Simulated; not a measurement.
Reactions of C₂H₇GaN₂, SMILES `N=C[CH2][GaH][NH2]`.

Computed with an electronic-structure code on PBE0-D4/def2-TZVP structures; ΔE is electronic, products minus reactants. CCSD(T)/CBS adds triple-zeta CCSD(T) − MP2 to the extrapolated MP2 energy (def2 sets, frozen cores). This one scheme is used for every species. Functionals use def2-TZVPP. For Ga outer-core shells are correlated without core-valence functions, which leaves a few kJ/mol of doubt a bond. Scalar relativity is left out up to krypton. One conformer a species, not always the lowest.

```csv
reaction,HF/CBS(def2) (kcal/mol),r2SCAN-D4 (kcal/mol)
`N=C[CH2][GaH][NH2]` + `CC(O)F` → `CC(F)[O][GaH][NH2]` + `CC=N`,-20.7,-16.9
`N=C[CH2][GaH][NH2]` + H₂O → `N=CO` + `[CH3][GaH][NH2]`,-7.0,-6.4
`N=C[CH2][GaH][NH2]` + H₂O → `N=CCO` + `[NH2][GaH2]`,12.0,15.3
`N=C[CH2][GaH][NH2]` + `C#CO` → `C#COC=N` + `[CH3][GaH][NH2]`,-0.1,-1.7
`N=C[CH2][GaH][NH2]` + H–F → `N=CCF` + `[NH2][GaH2]`,11.9,17.6
```

Q: Give the CCSD(T)/CBS values in the same order. (Best estimate.)

A: The calculation gave: -16.4, -2.5, 18.6, 0.3, 21.7 kcal/mol.

Largest T1 diagnostic: 0.015, for `C#COC=N`.

Wall-clock times of runs on species here: PBE0-D4/def2-TZVP vibrational analysis (12 runs), 0.8 s to 3.9 min each. They ran on 2 to 4 threads of various AMD EPYC, Arm Neoverse and Intel Xeon processors (where recorded), plus one NVIDIA H100 GPU for one of the runs. Some shared hosts and GPUs; development build.
